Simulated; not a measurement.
Consider the ligand exchange at a B–C bond: `BC(=O)OC` + `[AlH2][SH]` → `B[S][AlH2]` + `COC=O`.

Gas-phase electronic energies from the program, PBE0-D4/def2-TZVP geometries. CCSD(T)/CBS adds triple-zeta CCSD(T) − MP2 to the extrapolated MP2 energy (def2 sets, frozen cores). This one scheme is used for every species. DFT in def2-TZVPP. B3LYP here is the variant with VWN-RPA as its local correlation; programs differ in this. One conformer a species, not always the lowest.

```json
{"level": "PBE-D4", "ΔE (kJ/mol)": "-76.2", "difference from CCSD(T)/CBS": "4.2"}
{"level": "B3LYP-D4", "ΔE (kJ/mol)": "-75.2", "difference from CCSD(T)/CBS": "5.2"}
{"level": "CAM-B3LYP-D4", "ΔE (kJ/mol)": "-74.4", "difference from CCSD(T)/CBS": "6.0"}
{"level": "revPBE", "ΔE (kJ/mol)": "-74.7", "difference from CCSD(T)/CBS": "5.7"}
{"level": "r2SCAN", "ΔE (kJ/mol)": "-76.2", "difference from CCSD(T)/CBS": "4.2"}
{"level": "B3LYP", "ΔE (kJ/mol)": "-73.8", "difference from CCSD(T)/CBS": "6.6"}
{"level": "CAM-B3LYP", "ΔE (kJ/mol)": "-73.7", "difference from CCSD(T)/CBS": "6.7"}
{"level": "MP2/def2-SVP", "ΔE (kJ/mol)": "-92.8", "difference from CCSD(T)/CBS": "-12.4"}
{"level": "CCSD(T)/def2-SVP", "ΔE (kJ/mol)": "-87.3", "difference from CCSD(T)/CBS": "-6.9"}
{"level": "HF/def2-TZVPP", "ΔE (kJ/mol)": "-75.6", "difference from CCSD(T)/CBS": "4.8"}
{"level": "SCS-MP2/def2-TZVPP", "ΔE (kJ/mol)": "-83.8", "difference from CCSD(T)/CBS": "-3.4"}
{"level": "CCSD(T)/def2-TZVPP", "ΔE (kJ/mol)": "-81.0", "difference from CCSD(T)/CBS": "-0.6"}
{"level": "HF/def2-QZVPP", "ΔE (kJ/mol)": "-75.3", "difference from CCSD(T)/CBS": "5.1"}
{"level": "SCS-MP2/def2-QZVPP", "ΔE (kJ/mol)": "-83.4", "difference from CCSD(T)/CBS": "-3.0"}
{"level": "MP2/CBS(def2)", "ΔE (kJ/mol)": "-86.7", "difference from CCSD(T)/CBS": "-6.3"}
{"level": "CCSD/CBS(def2)", "ΔE (kJ/mol)": "-79.2", "difference from CCSD(T)/CBS": "1.2"}
{"level": "CCSD(T)/CBS", "ΔE (kJ/mol)": "-80.4", "difference from CCSD(T)/CBS": "0"}
```

Largest T1 diagnostic among the species: 0.018.

At CCSD(T), def2-SVP lies −6.9 kJ/mol from the extrapolated value and def2-TZVPP −0.6 kJ/mol. In def2-TZVPP, CCSD(T) changes the Hartree–Fock value by −5.4 kJ/mol (the triples alone add −1.2 kJ/mol) and MP2 changes it by −11.7 kJ/mol. From PBE to PBE0 (25 % exact exchange), in def2-TZVPP and without D4, ΔE moves by −4.9 kJ/mol.

CCSD(T)/CBS has its own doubt, a few kJ/mol and more with outer-core shells, so smaller differences from it don't rank the levels.

Wall times of runs on species here (5 to 10 atoms): CCSD(T)/def2-SVP single point (4 runs), 0.5 to 4.4 s each; PBE0-D4/def2-TZVPP single point (4 runs), 1.6 to 2.4 s each; B3LYP-D4/def2-TZVPP single point (4 runs), 2.3 to 4.6 s each; MP2/def2-QZVPP single point (3 runs), 9.5 to 32 s each; CCSD(T)/def2-TZVPP single point (4 runs), 5.5 s to 1.8 min each; PBE0-D4/def2-TZVP vibrational analysis (4 runs), 32 s to 2.3 min each. They ran on 2 threads of Arm Neoverse V1 or Intel Xeon Platinum 8488C (where recorded). Some hosts were shared, and the program was a development build.
